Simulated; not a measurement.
Reactions of `[OH][Ge]([OH])([OH])[OH]`.

Gas-phase electronic energies from the program, PBE0-D4/def2-TZVP geometries. CCSD(T)/CBS is the MP2 limit (def2-TZVPP, def2-QZVPP) plus CCSD(T) − MP2 in def2-TZVPP, frozen cores. This one scheme is used for every species. Elements past krypton have def2 core potentials. For Ge, Sn outer-core shells are correlated without core-valence functions, which leaves a few kJ/mol of doubt a bond. Scalar relativity is left out up to krypton. One conformer a species, not always the lowest.

| reaction | MP2/CBS(def2) (kJ/mol) | HF/CBS(def2) (kJ/mol) | CCSD(T)/CBS(def2) (kJ/mol) |
| --- | --- | --- | --- |
| `[OH][Ge]([OH])([OH])[OH]` + `CC[SiH3]` → `[OH][Ge]([OH])([OH])[SiH3]` + ethanol | 119 | 118 | 109 |
| `[OH][Ge]([OH])([OH])[OH]` + `[OH][AlH][SiH3]` → `[OH][Ge]([OH])([OH])[SiH3]` + `[OH][AlH][OH]` | -111 | -91 | -103 |
| `[OH][Ge]([OH])([OH])[OH]` + `Cl[SiH2][SnH3]` → `[OH][GeH]([OH])[OH]` + `[OH][SnH2][SiH2]Cl` | 34 | 47 | 36 |
| `[OH][Ge]([OH])([OH])[OH]` + propane → `[OH][GeH]([OH])[OH]` + `CCCO` | 142 | 137 | 136 |

Largest T1 diagnostic: 0.014, for `[OH][AlH][SiH3]`.

Wall times of runs on species here (6 to 12 atoms): PBE0-D4/def2-TZVPP single point (11 runs), 0.45 to 5.5 s each; PBE0-D4/def2-TZVP vibrational analysis (9 runs), 11 s to 2.4 min each. They ran on 2 to 4 threads of various AMD EPYC, Arm Neoverse and Intel Xeon processors (where recorded). Some hosts were shared with other jobs. The program was a development build.
